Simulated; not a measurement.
Consider the formal exchange of groups at a Ge–C bond: `B[CH2][GeH2][SeH]` + `CCl` → `Cl[CH2][GeH2][SeH]` + `BC`.

Program: an electronic-structure code. Geometries: PBE0-D4/def2-TZVP. ΔE: electronic, gas phase. CBS: MP2 limit from def2 TZ/QZ plus the TZ coupled-cluster correction, frozen cores. This one scheme is used for every species. DFT in def2-TZVPP. B3LYP here is the variant with VWN-RPA as its local correlation; programs differ in this. For Ge, Se outer-core shells are correlated without core-valence functions, which leaves a few kJ/mol of doubt a bond. Scalar relativity is left out up to krypton. One conformer a species, not always the lowest.

```
             level  ΔE (kJ/mol)  difference from CCSD(T)/CBS
          B3LYP-D4         25.4                         -2.2
           ωB97X-V         24.2                         -3.4
               PBE         26.0                         -1.6
            r2SCAN         26.7                         -0.9
              PBE0         26.8                         -0.8
             B3LYP         24.2                         -3.4
    MP2/def2-TZVPP         28.9                          1.3
CCSD(T)/def2-TZVPP         28.2                          0.6
SCS-MP2/def2-QZVPP         27.2                         -0.4
     MP2/CBS(def2)         28.3                          0.7
       CCSD(T)/CBS         27.6                            0
```

Largest T1 diagnostic among the species: 0.010.

In def2-TZVPP, CCSD(T) changes the Hartree–Fock value by +4.0 kJ/mol (the triples alone add +0.8 kJ/mol) and MP2 changes it by +4.7 kJ/mol.

CCSD(T)/CBS has its own doubt, a few kJ/mol and more with outer-core shells, so smaller differences from it don't rank the levels.

Wall-clock times of runs on species here (5 to 11 atoms): PBE0-D4/def2-TZVPP single point (4 runs), 1.3 to 4.4 s each; wB97X-V/def2-TZVPP single point (4 runs), 3.7 to 10 s each; PBE0-D4/def2-TZVP relaxation (4 runs), 6.5 to 69 s each; CCSD(T)/def2-TZVPP single point (4 runs), 3 s to 4.7 min each. They ran on 2 to 4 threads of Arm Neoverse V1 or Arm Neoverse V2 (where recorded). Some hosts were shared with other jobs. The program was a development build.
